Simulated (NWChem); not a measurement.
AlNH4OF2; SMILES of its parts N.[F][Al]([OH])[F]

```xyz
9

Al    -0.0528     0.0869     0.2395
F      1.2431    -0.6844     1.0026
F     -1.5730    -0.4223     0.7748
O      0.1433     1.7149    -0.3125
H      0.1597     2.4684     0.2950
N      0.0199    -0.7364    -1.5986
H     -0.8487    -1.2360    -1.8334
H      0.8087    -1.3899    -1.6988
H      0.1461     0.0378    -2.2673
```
Atoms are numbered in this order, from 1.

Results from NWChem. Pople sets run with spherical d functions. Geometry: optimised at PBE-D3(BJ)/def2-SVP. Atomic charges in e: unrestrained fits to the electrostatic potential beside Mulliken populations; buried atoms are poorly determined by the fit.

For level Hartree-Fock/6-31G*:

```
Quantity      Value
------------  -----
ESP Al1        1.40
Mulliken Al1   1.55
Mulliken F2   -0.62
Mulliken F3   -0.62
ESP O4        -1.00
Mulliken O4   -0.98
ESP N6        -0.69
Mulliken N6   -1.11
```

**Question.** What are these values for level B3LYP/def2-SVP?

**Answer.** The ESP Al1 comes out as 1.18 and the Mulliken Al1 is 0.90. The Mulliken F2 comes out as -0.43 and the Mulliken F3 is -0.43. The ESP O4 comes out as -0.88 and the Mulliken O4 is -0.51. The ESP N6 is -0.50. The Mulliken N6 is -0.22.
